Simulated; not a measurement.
`C[SiH](C)I` + HBr → `C[SiH](C)Br` + HI  (ligand exchange at the Si–I bond)

Computed with an electronic-structure code on PBE0-D4/def2-TZVP structures; ΔE is electronic, products minus reactants. CBS: MP2 limit from def2 TZ/QZ plus the TZ coupled-cluster correction, frozen cores. DFT in def2-TZVPP. B3LYP here is the variant with VWN-RPA as its local correlation; programs differ in this. HSE06 is defined as in plane-wave codes. Elements past krypton have def2 core potentials. For Br, I outer-core shells are correlated without core-valence functions, which leaves a few kJ/mol of doubt a bond. Scalar relativity is left out up to krypton.

```tsv
level	ΔE (kJ/mol)	difference from CCSD(T)/CBS
LDA (SPW92)	-8.6	-1.0
PBE-D4	-7.0	0.6
r2SCAN-D4	-9.9	-2.3
B97M-V	-14.2	-6.6
PBE0-D4	-7.5	0.1
B3LYP-D4	-10.1	-2.5
r2SCANh-D4	-9.7	-2.1
r2SCAN0-D4	-9.4	-1.8
HSE06-D4	-7.3	0.3
BHLYP-D4	-10.1	-2.5
CAM-B3LYP-D4	-12.3	-4.7
ωB97X-V	-10.8	-3.2
ωB97M-V	-11.1	-3.5
B2PLYP	-10.9	-3.3
PBE-QIDH	-8.2	-0.6
PBE	-8.5	-0.9
revPBE	-8.7	-1.1
BLYP	-12.5	-4.9
r2SCAN	-10.2	-2.6
PBE0	-8.9	-1.3
B3LYP	-12.5	-4.9
r2SCANh	-10.1	-2.5
r2SCAN0	-9.9	-2.3
HSE06	-8.8	-1.2
BHLYP	-13.5	-5.9
LC-ωPBE	-10.9	-3.3
RPA@PBE/def2-TZVPP	-11.6	-4.0
HF/def2-SVP	-11.7	-4.1
MP2/def2-SVP	-8.2	-0.6
CCSD/def2-SVP	-9.8	-2.2
CCSD(T)/def2-SVP	-9.2	-1.6
HF/def2-TZVPP	-14.7	-7.1
SCS-MP2/def2-TZVPP	-9.2	-1.6
CCSD/def2-TZVPP	-11.8	-4.2
CCSD(T)/def2-TZVPP	-10.6	-3.0
MP2/def2-QZVPP	-4.6	3.0
SCS-MP2/def2-QZVPP	-7.3	0.3
HF/CBS(def2)	-14.3	-6.7
MP2/CBS(def2)	-3.5	4.1
CCSD/CBS(def2)	-8.8	-1.2
CCSD(T)/CBS	-7.6	0
```

**Question.** What do rigid-rotor, harmonic-oscillator terms from PBE0-D4/def2-TZVP frequencies (298.15 K, 1 bar) make of the CCSD(T)/CBS value? (An estimate is asked.)

**Answer.** The program gave: ΔZPE = -1.2 kJ/mol, ΔH = -9.1 kJ/mol, ΔS = 0 J/(mol·K), ΔG = -8.9 kJ/mol.

Largest T1 diagnostic among the species: 0.008.

Leaving LDA and LC-ωPBE aside and taking each functional with its dispersion term where it has one, the values spread over 7.2 kJ/mol, from B97M-V to PBE-D4. In def2-TZVPP, CCSD(T) changes the Hartree–Fock value by +4.2 kJ/mol (the triples alone add +1.2 kJ/mol) and MP2 changes it by +8.3 kJ/mol.

CCSD(T)/CBS has its own doubt, a few kJ/mol and more with outer-core shells, so smaller differences from it don't rank the levels.

Wall-clock times of runs on species here (2 to 11 atoms): PBE-D4/def2-TZVPP single point (4 runs), 0.4 to 2.8 s each; PBE0-D4/def2-TZVPP single point (4 runs), 0.35 to 3.5 s each; r2SCAN0-D4/def2-TZVPP single point (4 runs), 0.6 to 6 s each; wB97X-V/def2-TZVPP single point (4 runs), 0.9 to 9 s each; PBE0-D4/def2-TZVP relaxation (4 runs), 2 to 21 s each; PBE0-D4/def2-TZVP vibrational analysis (4 runs), 3.5 s to 2.9 min each. They ran on 2 to 4 threads of various AMD EPYC, Arm Neoverse and Intel Xeon processors (where recorded). Some hosts were shared, so the times are rough. The program was a development build.
